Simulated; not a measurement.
Reactions of F$_{2}$H$_{6}$N$_{2}$Si$_{2}$, SMILES `N[SiH2][Si](N)(F)F`.

Gas-phase electronic energies from the program, PBE0-D4/def2-TZVP geometries. CBS: MP2 limit from def2 TZ/QZ plus the TZ coupled-cluster correction, frozen cores. This one scheme is used for every species. For Ge outer-core shells are correlated without core-valence functions, which leaves a few kJ/mol of doubt a bond. Scalar relativity is left out up to krypton. Each species was taken in one conformer, which may not be the lowest.

| reaction | MP2/CBS(def2) (kcal/mol) |
| --- | --- |
| `N[SiH2][Si](N)(F)F` + H₂ → `N[Si](F)(F)[SiH3]` + NH₃ | 6.2 |
| `N[SiH2][Si](N)(F)F` → `N[SiH2]F` + `N[Si]F` | 29.6 |
| `N[SiH2][Si](N)(F)F` + `SS` → `N[SiH2]SS` + `N[SiH](F)F` | -24.6 |
| `N[SiH2][Si](N)(F)F` + `N[SiH2]S` → `N[SiH2]S[Si](N)(F)F` + `N[SiH3]` | -24.6 |
| `N[SiH2][Si](N)(F)F` + `N[SiH](O)F` → `N[SiH2]O[SiH](N)F` + `N[SiH](F)F` | -36.5 |
| `N[SiH2][Si](N)(F)F` + `N[SiH](N)O` → `N[SiH2]N[SiH](N)O` + `N[SiH](F)F` | -25.6 |
| `N[SiH2][Si](N)(F)F` + H–F → `N[Si](F)(F)F` + `N[SiH3]` | -41.0 |
| `N[SiH2][Si](N)(F)F` + CH₃NH₂ → `CN[Si](N)(F)F` + `N[SiH3]` | -24.5 |
| `N[SiH2][Si](N)(F)F` + `[NH2][GeH2][NH2]` → `N[SiH2][NH][GeH2][NH2]` + `N[SiH](F)F` | -24.8 |
| `N[SiH2][Si](N)(F)F` → `N[SiH](F)F` + `N[SiH]` | 35.2 |

(1) Give the CCSD(T)/CBS values in the same order. (Best estimate.)

Largest T1 diagnostic: 0.015, for `N[SiH]`.

Answers

(1) Computed: 4.4, 28.1, -21.7, -22.2, -34.8, -23.8, -40.2, -23.1, -22.7, 32.9 kcal/mol.

Wall-clock times of runs on species here (2 to 15 atoms): PBE0-D4/def2-TZVP relaxation (23 runs), 0.15 s to 1.9 min each on 2 to 4 threads, plus one NVIDIA H100 GPU for 5 of the runs; PBE0-D4/def2-TZVP vibrational analysis (17 runs), 0.15 s to 2.8 min each on 2 to 4 threads. They ran on various AMD EPYC and Arm Neoverse processors (where recorded). Some hosts and some GPUs were shared, and the program was a development build.
